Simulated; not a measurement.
Consider the ligand exchange at the Si–O bond: `Cl[SiH2][O][SnH3]` + `NC[SiH3]` → `[SiH3]CN[SiH2]Cl` + `[OH][SnH3]`.

Computed with an electronic-structure code on PBE0-D4/def2-TZVP structures; ΔE is electronic, products minus reactants. CCSD(T)/CBS is the MP2 limit (def2-TZVPP, def2-QZVPP) plus CCSD(T) − MP2 in def2-TZVPP, frozen cores. DFT in def2-TZVPP. def2 core potentials past Kr. For Sn outer-core shells are correlated without core-valence functions, which leaves a few kJ/mol of doubt a bond. One conformer a species, not always the lowest.

**Question.** Is it downhill or uphill in electronic energy at CCSD(T)/CBS, and by how much? (An estimate is asked.)

**Answer.** The program gave: Uphill: ΔE = +65.4 kJ/mol.

**Question.** What do these levels give: PBE-D4, ωB97X-V, SCS-MP2/def2-TZVPP, CCSD/def2-TZVPP, CCSD(T)/def2-TZVPP, HF/def2-QZVPP? (An estimate is asked.)

**Answer.** Computed: PBE-D4 53.1, ωB97X-V 64.0, SCS-MP2/def2-TZVPP 66.5, CCSD/def2-TZVPP 66.8, CCSD(T)/def2-TZVPP 64.8, HF/def2-QZVPP 79.1 kJ/mol.

Largest T1 diagnostic among the species: 0.014.

In def2-TZVPP, CCSD(T) changes the Hartree–Fock value by −13.3 kJ/mol (the triples alone add −2.0 kJ/mol) and MP2 changes it by −14.3 kJ/mol. From PBE to PBE0 (25 % exact exchange), in def2-TZVPP and without D4, ΔE moves by +5.4 kJ/mol.

Wall times of runs on species here (6 to 13 atoms): PBE-D4/def2-TZVPP single point (4 runs), 0.8 to 4.1 s each; wB97X-V/def2-TZVPP single point (4 runs), 2.5 to 14 s each; PBE0-D4/def2-TZVP vibrational analysis (2 runs), 21 to 81 s each; CCSD(T)/def2-TZVPP single point (4 runs), 9 s to 5.9 min each. They ran on 2 to 4 threads of various Arm Neoverse processors. The hosts were shared, and the program was a development build.
